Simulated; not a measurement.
Reactions of CH7PSSi, SMILES `C[SiH2]SP`.

Gas-phase electronic energies from the program, PBE0-D4/def2-TZVP geometries. CCSD(T)/CBS adds triple-zeta CCSD(T) − MP2 to the extrapolated MP2 energy (def2 sets, frozen cores). This one scheme is used for every species. Functionals use def2-TZVPP. For Br, Se, Ti outer-core shells are correlated without core-valence functions, which leaves a few kJ/mol of doubt a bond. Scalar relativity is left out up to krypton. One conformer a species, not always the lowest.

```json
{"reaction": "`C[SiH2]SP` + `[SH][Ti]([Cl])([Cl])[Cl]` → `C[SiH2][S][Ti]([Cl])([Cl])[Cl]` + `PS`", "PBE-D4 (kJ/mol)": "-17", "ωB97X-V (kJ/mol)": "-16", "CCSD/CBS(def2) (kJ/mol)": "-18"}
{"reaction": "`C[SiH2]SP` + `[CH3][AlH][CH3]` → `[CH3][AlH][SiH2]C` + `CSP`", "PBE-D4 (kJ/mol)": "104", "ωB97X-V (kJ/mol)": "113", "CCSD/CBS(def2) (kJ/mol)": "118"}
{"reaction": "`C[SiH2]SP` + `BBr` → `C[SiH2]BBr` + `PS`", "PBE-D4 (kJ/mol)": "71", "ωB97X-V (kJ/mol)": "77", "CCSD/CBS(def2) (kJ/mol)": "79"}
{"reaction": "`C[SiH2]SP` + `CN[SiH3]` → `C[SiH2]N(C)[SiH3]` + `PS`", "PBE-D4 (kJ/mol)": "14", "ωB97X-V (kJ/mol)": "5", "CCSD/CBS(def2) (kJ/mol)": "4"}
{"reaction": "`C[SiH2]SP` + `C=C(O)F` → `C=C(F)O[SiH2]C` + `PS`", "PBE-D4 (kJ/mol)": "-18", "ωB97X-V (kJ/mol)": "-33", "CCSD/CBS(def2) (kJ/mol)": "-33"}
{"reaction": "`C[SiH2]SP` + `CC[SeH]` → `CC[Se][SiH2]C` + `PS`", "PBE-D4 (kJ/mol)": "1", "ωB97X-V (kJ/mol)": "1", "CCSD/CBS(def2) (kJ/mol)": "-1"}
{"reaction": "`C[SiH2]SP` + `B[SiH2]COC` → `COC[SiH2]P` + `BS[SiH2]C`", "PBE-D4 (kJ/mol)": "-132", "ωB97X-V (kJ/mol)": "-129", "CCSD/CBS(def2) (kJ/mol)": "-129"}
{"reaction": "`C[SiH2]SP` + silanol → `C[SiH2]O[SiH3]` + `PS`", "PBE-D4 (kJ/mol)": "-33", "ωB97X-V (kJ/mol)": "-50", "CCSD/CBS(def2) (kJ/mol)": "-53"}
```

(1) Give the CCSD(T)/CBS values in the same order. (An estimate is asked.)

Largest T1 diagnostic: 0.026, for `[SH][Ti]([Cl])([Cl])[Cl]`, so its coupled-cluster energy is less sure.

## Answers

(1) Computed: -21, 118, 79, 5, -30, -1, -131, -48 kJ/mol.

Wall times of runs on species here (4 to 16 atoms): PBE-D4/def2-TZVPP single point (20 runs), 0.95 to 6.5 s each on 2 to 4 threads, plus one NVIDIA H100 GPU for 4 of the runs; PBE0-D4/def2-TZVP vibrational analysis (15 runs), 18 s to 6.1 min each on 2 to 4 threads, plus one NVIDIA H100 GPU for 2 of the runs. They ran on various AMD EPYC, Arm Neoverse and Intel Xeon processors (where recorded). Some hosts and some GPUs were shared, and the program was a development build.
